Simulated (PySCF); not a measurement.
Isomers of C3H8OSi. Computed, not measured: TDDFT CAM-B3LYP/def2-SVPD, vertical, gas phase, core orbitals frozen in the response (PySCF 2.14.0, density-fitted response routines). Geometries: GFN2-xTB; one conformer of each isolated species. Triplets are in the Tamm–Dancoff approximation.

A. `O[SiH]1CCC1`
B. `C=C(C)O[SiH3]`
C. `C(=C)(C)[SiH2]O`
D. `CCC(=O)[SiH3]`

Lowest singlet levels (six at most, fewer where fewer were computed) with oscillator strengths:

1. 6.26 eV (f 0.009); 6.99 eV (f 0.285); 7.10 eV (f 0.014); 7.30 eV (f 0.000); 7.48 eV (f 0.001); 7.95 eV (f 0.034); T1 4.45 eV
2. 6.81 eV (f 0.008); 7.25 eV (f 0.032); 7.31 eV (f 0.013); 7.63 eV (f 0.039); 7.73 eV (f 0.049); 7.81 eV (f 0.003); T1 6.56 eV
3. 3.50 eV (f 0.001); 6.43 eV (f 0.001); 7.01 eV (f 0.085); 7.19 eV (f 0.090); 7.38 eV (f 0.036); 7.58 eV (f 0.002); T1 2.86 eV
4. 6.75 eV (f 0.006); 6.85 eV (f 0.028); 7.13 eV (f 0.353); 7.31 eV (f 0.006); 7.46 eV (f 0.009); 7.89 eV (f 0.014); T1 4.30 eV

Question: Which spectrum belongs to which structure?

Answer: 1 = B, 2 = A, 3 = D, 4 = C.
- A: S1 at 6.81 eV, HOMO→LUMO (83%); Löwdin shares by element: HOMO carbon 52% or more, silicon 19%, oxygen 12% (atoms not listed hold the other 18%); LUMO oxygen 31%, silicon 29%, hydrogen 22% or more (atoms not listed hold the other 19%); HOMO -8.95 and LUMO 0.90 eV; point group Cs.
- B: S1 at 6.26 eV, HOMO→LUMO (95%); Löwdin shares by element: HOMO carbon 64% or more, oxygen 18% (atoms not listed hold the other 17%); LUMO silicon 30%, carbon 9% or more, oxygen 9%, hydrogen 9% or more (atoms not listed hold the other 43%); HOMO -8.19 and LUMO 1.09 eV; point group Cs, 1 of its 6 listed states under f = 0.0005.
- C: S1 at 6.75 eV, HOMO-1→LUMO+1 (76%), HOMO-1→LUMO (15%); Löwdin shares by element: HOMO carbon 79%, silicon 5% (atoms not listed hold the other 16%); LUMO silicon 28%, oxygen 22%, hydrogen 13% or more, carbon 11% or more (atoms not listed hold the other 26%); HOMO -8.94 and LUMO 0.81 eV.
- D: S1 at 3.50 eV, HOMO→LUMO (96%); S1 has the pattern of n→π* at C=O; HOMO -8.27 and LUMO -0.03 eV.
A and C have S1 within 0.06 eV of each other; their strongest listed levels stand at 7.73 eV (f 0.049) and 7.13 eV (f 0.353).

Cost: 4 timed runs behind this (TDDFT CAM-B3LYP/def2-SVPD; inputs of 13 atoms) needed 27 to 65 s of wall time each, on one thread of Arm Neoverse V2 or Intel Xeon at 2.5 GHz. The hosts were shared, so the times are rough.
